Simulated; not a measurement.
The same path of BClFH₃O (7 atoms, charge 0, multiplicity 1) was run twice with different band settings. Lost on the way: B1–Cl2, O5–H7. Made: Cl2–H7.

These are results of an electronic-structure code, RKS revPBE-D4/def2-SVP, not measurements.

Relaxed end points:

```xyz
7
Properties=species:S:1:pos:R:3
B 0.053 -0.063 0.149
Cl -0.069 0.552 1.896
H 1.076 0.220 -0.440
F -1.129 -0.014 -0.546
O 0.187 -1.784 0.450
H -0.656 -2.138 0.090
H 0.075 -1.802 1.429
```

```xyz
7
Properties=species:S:1:pos:R:3
B -0.045 -0.408 -0.613
Cl 0.360 -0.281 3.244
H 0.826 0.426 -0.504
F -0.962 -0.325 -1.588
O -0.089 -1.453 0.271
H -0.839 -2.059 0.104
H 0.287 -0.930 2.112
```

Common settings: movable images 9; climbing image yes; spring 5.0 eV/Å²; optimiser quadratic models (default); start path through a guess of the saddle point; iteration limit 60; end points relaxed.

| run | force threshold |
| --- | --- |
| 1 | 0.03 eV/Å |
| 2 | 0.2 eV/Å |

(1) What does each run give, and how far can it be trusted?

Results:

(1) Run 1: converged after 14 iterations, highest image 0.520 eV above the first end. A vibrational analysis at the climbing image gives one clearly imaginary mode, 835i cm⁻¹: a first-order saddle point.
Run 2: converged after 13 iterations, highest image 0.520 eV above the first end. The threshold of 0.2 eV/Å is loose, so the images may lie well off the minimum-energy path. Another band between the same ends (9 images) ends at a top of the same energy, where a vibrational analysis finds 1 clearly imaginary mode.
The orbitals stay closed-shell, which can raise the energy where a bond breaks towards radicals; this wasn't checked here.

Wall-clock times: revPBE-D4/def2-SVP relaxation (2 runs, 7 atoms), 9.8 to 25 s each; revPBE-D4/def2-SVP vibrational analysis, 23 s; revPBE-D4/def2-SVP path search (2 runs, 7 atoms), 1.7 to 1.9 min each. They ran on one thread of AMD EPYC 9R45 (Zen 5). Launch command: `dft run input.yaml --threads 1 --pin off --max-ram 2048MiB --backend cpu --events-out ev --progress --plain --runs-dir out`. This isn't a like-for-like benchmark. The hosts were shared, and the program was a development build.
